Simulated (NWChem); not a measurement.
```
               SMILES   formula  geometry optimised at
-  ------------------  --------  ---------------------
A              F[Te]S     HTeSF    PBE-D3(BJ)/def2-SVP
B     [OH][Au]<-[NH3]    AuNH4O          PBE0/def2-SVP
C  [NH2][In]([F])[Cl]  InNH2ClF          PBE0/def2-SVP
D        [F][Mg][CH3]    CH3FMg          PBE0/def2-SVP
```

Problem. Rank by static isotropic polarisability, lowest first, as NWChem gives it at B3LYP/def2-SVPD; def2 core potentials past Kr. Flexible species stand in one conformer each, which need not be the lowest.

Solution. D (37.9 bohr³), B (50.7 bohr³), C (57.5 bohr³), A (64.4 bohr³)
